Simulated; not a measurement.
Reaction (ligand exchange at the Si–C bond): `N[SiH2]C(=O)[SeH]` + `N[SiH](N)F` → `N[SiH2]N[SiH](N)F` + `O=C[SeH]`

Computed with an electronic-structure code on PBE0-D4/def2-TZVP structures; ΔE is electronic, products minus reactants. CBS: MP2 limit from def2 TZ/QZ plus the TZ coupled-cluster correction, frozen cores. For Se outer-core shells are correlated without core-valence functions, which leaves a few kJ/mol of doubt a bond. Scalar relativity is left out up to krypton. One conformer a species, not always the lowest.

`N[SiH2]C(=O)[SeH]`:

Cartesian coordinates in Å:
```
N -1.798 0.558 -0.507
Si -0.278 0.471 0.255
C 0.856 -0.963 -0.366
O 0.563 -1.751 -1.214
Se 2.622 -1.079 0.509
H -2.505 -0.131 -0.304
H -1.867 0.872 -1.462
H -0.454 0.229 1.708
H 0.489 1.714 0.001
H 2.372 0.080 1.380
```

`N[SiH](N)F`:

Z-matrix (Å, degrees):
```
Si
N 1 1.694
F 1 1.604 2 116.3
N 1 1.699 2 107.9 3 116.0
H 1 1.482 2 106.1 3 -115.6
H 2 1.006 1 121.4 3 85.7
H 2 1.007 1 121.8 3 -68.8
H 4 1.006 1 121.0 2 -157.4
H 4 1.006 1 121.2 2 50.4
```

`N[SiH2]N[SiH](N)F`:

```xyz
14

N    -0.172   -0.554   -1.900
Si   -1.334   -0.430   -0.629
N    -0.550   -0.598    0.898
Si    0.717    0.344    1.559
N     1.510    1.072    0.259
F     0.208    1.506    2.538
H     0.285   -1.438   -2.068
H    -0.378   -0.093   -2.774
H    -2.384   -1.488   -0.634
H    -1.966    0.897   -0.842
H    -0.911   -1.335    1.486
H     1.524   -0.512    2.459
H     1.391    0.720   -0.679
H     2.060    1.909    0.327
```

`O=C[SeH]`:

Z-matrix (Å, degrees):
```
C
O 1 1.189
Se 1 1.928 2 123.0
H 1 1.105 2 124.0 3 -180.0
H 3 1.469 1 93.4 2 179.9
```

| species | SCS-MP2/def2-TZVPP energy (Eh) |
| --- | --- |
| `N[SiH2]C(=O)[SeH]` | -2859.94415 |
| `N[SiH](N)F` | -501.23220 |
| `N[SiH2]N[SiH](N)F` | -846.79520 |
| `O=C[SeH]` | -2514.40851 |

Work out ΔE.

ΔE = (-846.79520) + (-2514.40851) − (-2859.94415) − (-501.23220) = -0.02736 Eh = -17.2 kcal/mol. CCSD(T)/CBS gives -16.0 kcal/mol.

Largest T1 diagnostic among the species: 0.015.

The D4 term adds −1.1 kcal/mol with B3LYP and −0.6 kcal/mol with PBE0; it sums over pairs of atoms, weighted by their polarisabilities, and B3LYP, whose exchange is more repulsive, gets the larger term. In def2-TZVPP, CCSD(T) changes the Hartree–Fock value by +1.5 kcal/mol (the triples alone add +0.5 kcal/mol) and MP2 changes it by +1.1 kcal/mol.

B3LYP here is the variant with VWN-RPA as its local correlation; programs differ in this.

Wall-clock times of runs on species here (5 to 14 atoms): PBE0-D4/def2-TZVPP single point (4 runs), 1.8 to 3.2 s each on 2 to 4 threads, plus one NVIDIA H100 GPU for one of the runs; PBE0-D4/def2-TZVP relaxation (4 runs), 23 to 65 s each on 2 to 4 threads, plus one NVIDIA H100 GPU for one of the runs; CCSD(T)/def2-TZVPP single point (4 runs), 4.3 s to 2.4 min each on 2 to 4 threads, plus one NVIDIA H100 GPU for one of the runs; PBE0-D4/def2-TZVP vibrational analysis (2 runs), 69 s to 1.8 min each on 2 threads. They ran on various AMD EPYC, Arm Neoverse and Intel Xeon processors (where recorded). Some hosts and some GPUs were shared with other jobs. The program was a development build.
